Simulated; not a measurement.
Computed with an electronic-structure code on PBE0-D4/def2-TZVP structures; ΔE is electronic, products minus reactants. CBS: MP2 limit from def2 TZ/QZ plus the TZ coupled-cluster correction, frozen cores. Functionals use def2-TZVPP. B3LYP here is the variant with VWN-RPA as its local correlation; programs differ in this. One conformer a species, not always the lowest.

Consider the ligand exchange at a B–C bond: `NBC1N[SiH2]1` + `CCN` → `CCNBN` + `C1N[SiH2]1`.

```tsv
level	ΔE (kcal/mol)
PBE-D4	-18.1
ωB97M-V	-19.2
B3LYP	-20.0
MP2/def2-QZVPP	-18.8
```

Q: What does CCSD(T)/CBS give? (Estimate.)

A: The calculation gave: -18.5 kcal/mol. The listed levels differ from it by 0.4, -0.7, -1.5, -0.3 kcal/mol.

Largest T1 diagnostic among the species: 0.013.

In def2-TZVPP, CCSD(T) changes the Hartree–Fock value by +2.5 kcal/mol (the triples alone add +0.5 kcal/mol) and MP2 changes it by +2.3 kcal/mol.

CCSD(T)/CBS has its own doubt, a few kJ/mol and more with outer-core shells, so smaller differences from it don't rank the levels.

Wall-clock times of runs on species here: CCSD(T)/def2-TZVPP single point (4 runs), 19 s to 3.3 min each. They ran on 2 to 4 threads of Arm Neoverse V1 or Arm Neoverse V2 (where recorded). Some shared hosts; development build.
